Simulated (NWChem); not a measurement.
|  | SMILES | formula | geometry optimised at |
|---|---|---|---|
| A | C[Si]I | CH3ISi, singlet | PBE0/def2-SVP |
| B | [CH3][Bi]([Cl])[Cl] | CH3BiCl2 | PBE0/def2-SVP |
| C | [Si](C)Cl | CH3ClSi, singlet | PBE0/def2-SVP |
| D | [SnH4] | SnH4 | PBE0/def2-SVP |

Rank by lowest singlet excitation energy, lowest first, as NWChem gives it at PBE0/def2-SVPD, TDA; def2 core potentials past Kr.

A (2.68 eV), C (3.07 eV), B (4.39 eV), D (8.00 eV)
